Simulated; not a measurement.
Problem. Species: Sg+. Configuration: [Rn] 5f14 6d3 7s2 (the NIST ground configuration). Method: non-relativistic Kohn-Sham, PBE, spin-polarised, spherical densities, point nucleus; open shells are filled with parallel spins first (spin-orbit coupling, left out, can overturn this in heavy ions); relativity is left out, which matters for an element this heavy; computed with a radial shooting solver on a logarithmic mesh with Libxc functionals. Some entries of the table are withheld. Estimate them.

orbital,occ.,eigenvalue (hartree),r(max) (bohr)
1s down,1,-4954.737,0.009468
1s up,1,-4954.737,0.009468
2s up,1,-884.6792,0.05103
2s down,1,-884.6758,0.05103
2p up,3,-860.0202,0.03942
2p down,3,-860.0176,0.03942
3s up,1,-233.8225,0.1367
3s down,1,-233.8214,0.1367
3p up,3,-221.3701,0.1277
3p down,3,-221.3691,0.1277
3d up,5,-198.0947,0.09893
3d down,5,-198.0928,0.09893
4s up,1,-63.79640,0.2927
4s down,1,-63.79458,0.2927
4p up,3,-57.75640,0.2883
4p down,3,-57.75440,0.2883
4d up,5,-46.41755,0.2743
4d down,5,-46.41504,0.2743
4f up,7,-30.48192,0.2265
4f down,7,-30.47956,0.2265
5s up,1,-14.83068,0.5802
5s down,1,-14.82620,0.5802
5p up,3,-12.27460,0.5912
5p down,3,-12.27022,0.5913
5d up,5,-7.67631,0.6163
5d down,5,-7.67154,0.6163
6s up,1,-2.44685,1.218
6s down,1,-2.39611,1.212
5f up,7,(1),(2)
5f down,7,(3),(4)
6p up,3,-1.68952,1.313
6p down,3,-1.63010,1.306
6d up,3,-0.57909,1.648
6d down,0,-0.51226,1.639
7s up,1,-0.41424,(5)
7s down,1,-0.38348,(6)

Solution. 
(1) 5f up eigenvalue (hartree): -1.99877
(2) 5f up r(max) (bohr): 0.6804
(3) 5f down eigenvalue (hartree): -1.98757
(4) 5f down r(max) (bohr): 0.6802
(5) 7s up r(max) (bohr): 2.984
(6) 7s down r(max) (bohr): 3.072

The run behind this took 0.21 s of wall time on one thread (processor not recorded).
